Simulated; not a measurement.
Reactions of H₆MgO₂Si₂ (`[SiH3][O][Mg][O][SiH3]`).

Isolated molecules relaxed with PBE0-D4/def2-TZVP; ΔE leaves out vibrations. CCSD(T)/CBS is the MP2 limit (def2-TZVPP, def2-QZVPP) plus CCSD(T) − MP2 in def2-TZVPP, frozen cores. This one scheme is used for every species. Functionals use def2-TZVPP. def2 core potentials past Kr. For As, Mg, Sb, Se, Sn outer-core shells are correlated without core-valence functions, which leaves a few kJ/mol of doubt a bond. Scalar relativity is left out up to krypton. Each species was taken in one conformer, which may not be the lowest.

```json
{"reaction": "`[SiH3][O][Mg][O][SiH3]` + `NC(N)(F)F` → `NC(F)(F)N[SiH3]` + `[OH][Mg][O][SiH3]`", "ωB97X-V (eV)": "0.76", "CCSD(T)/CBS(def2) (eV)": "0.83"}
{"reaction": "`[SiH3][O][Mg][O][SiH3]` + `C[SiH](O)S` → `C[SiH](S)O[SiH3]` + `[OH][Mg][O][SiH3]`", "ωB97X-V (eV)": "0.17", "CCSD(T)/CBS(def2) (eV)": "0.22"}
{"reaction": "`[SiH3][O][Mg][O][SiH3]` + `[OH][Al]([F])[F]` → `[F][Al]([F])[O][SiH3]` + `[OH][Mg][O][SiH3]`", "ωB97X-V (eV)": "0.13", "CCSD(T)/CBS(def2) (eV)": "0.18"}
{"reaction": "`[SiH3][O][Mg][O][SiH3]` + `BN` → `BN[SiH3]` + `[OH][Mg][O][SiH3]`", "ωB97X-V (eV)": "0.85", "CCSD(T)/CBS(def2) (eV)": "0.90"}
{"reaction": "`[SiH3][O][Mg][O][SiH3]` + `[NH2][SbH][OH]` → `[OH][SbH][NH][SiH3]` + `[OH][Mg][O][SiH3]`", "ωB97X-V (eV)": "0.61", "CCSD(T)/CBS(def2) (eV)": "0.64"}
{"reaction": "`[SiH3][O][Mg][O][SiH3]` + `ClB[SeH]` → `[SiH3][Se]BCl` + `[OH][Mg][O][SiH3]`", "ωB97X-V (eV)": "0.66", "CCSD(T)/CBS(def2) (eV)": "0.68"}
{"reaction": "`[SiH3][O][Mg][O][SiH3]` + `OB(Cl)Cl` → `[SiH3]OB(Cl)Cl` + `[OH][Mg][O][SiH3]`", "ωB97X-V (eV)": "0.33", "CCSD(T)/CBS(def2) (eV)": "0.37"}
{"reaction": "`[SiH3][O][Mg][O][SiH3]` + `C[CH2][AlH][OH]` → `C[CH2][AlH][O][SiH3]` + `[OH][Mg][O][SiH3]`", "ωB97X-V (eV)": "0.09", "CCSD(T)/CBS(def2) (eV)": "0.15"}
{"reaction": "`[SiH3][O][Mg][O][SiH3]` + `C1[SiH2][AsH]1` → `[SiH3][As]1C[SiH2]1` + `[OH][Mg][O][SiH3]`", "ωB97X-V (eV)": "0.84", "CCSD(T)/CBS(def2) (eV)": "0.86"}
{"reaction": "`[SiH3][O][Mg][O][SiH3]` + `[NH2][SnH3]` → `[SiH3][NH][SnH3]` + `[OH][Mg][O][SiH3]`", "ωB97X-V (eV)": "0.64", "CCSD(T)/CBS(def2) (eV)": "0.68"}
```

Largest T1 diagnostic: 0.014, for `[NH2][SbH][OH]`.

Wall-clock times of runs on species here (5 to 14 atoms): PBE0-D4/def2-TZVPP single point (22 runs), 0.65 to 9.6 s each on 2 to 4 threads; CCSD(T)/def2-QZVPP single point (2 runs), 6 to 18 s each on 2 threads, plus one NVIDIA H100 GPU for one of the runs; PBE0-D4/def2-TZVP relaxation (22 runs), 3.3 s to 6.5 min each on 2 to 4 threads; PBE0-D4/def2-TZVP vibrational analysis (18 runs), 9 s to 3.3 min each on 2 to 4 threads. They ran on various AMD EPYC, Arm Neoverse and Intel Xeon processors (where recorded). Some hosts and some GPUs were shared with other jobs. The program was a development build.
